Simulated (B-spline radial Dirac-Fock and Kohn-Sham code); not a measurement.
## Cm³⁺: photoemission with 70.4 eV photons

System: Cm³⁺, [Rn] 5f7.

Input of the calculation (task.json; shells as n, l, electrons):

```json
{"items": [{
  "Z": 96,
  "q": 3,
  "cfg": [[1, 0, 2], [2, 0, 2], [2, 1, 6], [3, 0, 2], [3, 1, 6], [3, 2, 10], [4, 0, 2], [4, 1, 6], [4, 2, 10], [4, 3, 14], [5, 0, 2], [5, 1, 6], [5, 2, 10], [5, 3, 7], [6, 0, 2], [6, 1, 6]],
  "A": 247,
  "rrms": 5.8153,
  "do": ["binding", "quiet", "photo", "scan"],
  "hv": [32.7, 70.4, 80, 312.0, 400, 1790.0, 2000, 4920.0, 8047.8, 9251.7, 40000, 62100.0, 97400.0, 100000, 110000.0, 200000]
}]}
```

Launch: `python xray_run.py task.json out`

These are calculated numbers from a radial finite-basis atomic code; the model is Dirac-Hartree-Slater photoionisation with all multipoles and Dirac-Fock thresholds. The asymmetry parameter β is from the dipole term alone. Kinetic energies are from the vacuum level. Open shells are spread statistically over j, without multiplet splitting.

The last column is dσ/dΩ = σ/(4π) · [1 + β P₂(cos θ)] at θ = 90° from the polarisation vector of linearly polarised light.

```csv
subshell,electrons,binding (eV),kinetic (eV),σ (kb),β,dσ/dΩ (kb/sr)
5f5/2,3,35.84,34.56,6850,0.39,437
5f7/2,4,34.45,35.95,9130,0.38,587
6p1/2,2,64.35,6.05,1290,1.95,2.48
6p3/2,4,51.56,18.84,848,1.40,20.2
```

Branching ratios of the spin-orbit partners (statistical value in brackets): 5f 1.33 (1.33), 6p 0.66 (2.00).

At such low photon energies correlation between channels can change these cross sections by tens of per cent.
